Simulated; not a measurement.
Reactions of `FC(=[Se])CS`.

Isolated molecules relaxed with PBE0-D4/def2-TZVP; ΔE leaves out vibrations. CCSD(T)/CBS adds triple-zeta CCSD(T) − MP2 to the extrapolated MP2 energy (def2 sets, frozen cores). This one scheme is used for every species, atoms too. For atomizations the MP2-based limit and the directly extrapolated one differ by several kJ/mol either way, and by 10 to 25 for some Ge, Se and Sn compounds, so smaller differences from it don't rank the levels. Open shells (•) are unrestricted, without spin–orbit coupling. Spin–orbit coupling would lower the free atoms: a little for C, F, S; clearly for Se. Bonds to Se are less sure, by a few kJ/mol each and by 10 to 20 or more in all where they break to atoms, as the def2 sets lack core-valence functions. Scalar relativity is left out up to krypton. One conformer a species, not always the lowest. Close contacts that the SMILES don't draw, and that count in the energies: O···B 1.68 Å in `BCO`.

Problem. Order these by ΔE at CCSD(T)/CBS, lowest first. (An estimate is asked.)
A. `FC(=[Se])CS` → 2 C• + F• + 3 H• + S• + Se•
B. `FC(=[Se])CS` + `OCF` → `FCOCS` + `FC=[Se]`
C. `FC(=[Se])CS` + H₂O → `OCS` + `FC=[Se]`
D. `FC(=[Se])CS` + H₂O → `OC(F)=[Se]` + CH₃SH
E. `FC(=[Se])CS` + H₂ → `CC(F)=[Se]` + H₂S
F. `FC(=[Se])CS` + `BCO` → `BCOC(F)=[Se]` + CH₃SH
G. `FC(=[Se])CS` → `[CH2]` (triplet) + `FC(S)=[Se]`

Solution. E (-18.5 kcal/mol), F (-7.1 kcal/mol), D (-0.8 kcal/mol), B (+15.8 kcal/mol), C (+19.6 kcal/mol), G (+103.3 kcal/mol), A (+678.7 kcal/mol).

Largest T1 diagnostic: 0.016, for `FC(S)=[Se]`.

Wall times of runs on species here (2 to 10 atoms): PBE0-D4/def2-TZVP relaxation (15 runs), 0.15 s to 1.9 min each; PBE0-D4/def2-TZVP vibrational analysis (14 runs), 0.15 s to 2.6 min each. They ran on 2 to 4 threads of various AMD EPYC, Arm Neoverse and Intel Xeon processors (where recorded). Some hosts were shared, and the program was a development build.
